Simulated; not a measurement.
Consider the cleavage of the B–B bond: `FBBCl` + `C#C[SeH]` → `C#C[Se]BF` + `BCl`.

Gas-phase electronic energies from the program, PBE0-D4/def2-TZVP geometries. CBS: MP2 limit from def2 TZ/QZ plus the TZ coupled-cluster correction, frozen cores. This one scheme is used for every species. Functionals use def2-TZVPP. For Se outer-core shells are correlated without core-valence functions, which leaves a few kJ/mol of doubt a bond. Scalar relativity is left out up to krypton. One conformer a species, not always the lowest.

```csv
species,PBE0 energy (Eh)
`FBBCl`,-610.75164
`C#C[SeH]`,-2478.52848
`C#C[Se]BF`,-2603.22106
`BCl`,-486.09532
```

Problem. Work out ΔE.

Solution. ΔE = (-2603.22106) + (-486.09532) − (-610.75164) − (-2478.52848) = -0.03626 Eh = -95.2 kJ/mol. CCSD(T)/CBS gives -100.0 kJ/mol.

Largest T1 diagnostic among the species: 0.014.

Leaving LDA and LC-ωPBE aside and taking each functional with its dispersion term where it has one, the values, not all of them listed here, spread over 8.0 kJ/mol, from r2SCAN-D4 to ωB97X-V. In def2-TZVPP, CCSD(T) changes the Hartree–Fock value by −7.9 kJ/mol (the triples alone add −2.9 kJ/mol) and MP2 changes it by −17.2 kJ/mol.

Wall times of runs on species here (4 to 7 atoms): PBE0-D4/def2-TZVPP single point (4 runs), 0.55 to 3.9 s each; PBE0-D4/def2-TZVP vibrational analysis (4 runs), 3.1 s to 2.8 min each. They ran on 2 threads of various AMD EPYC and Intel Xeon processors (where recorded). Some hosts were shared, so the times are rough. The program was a development build.
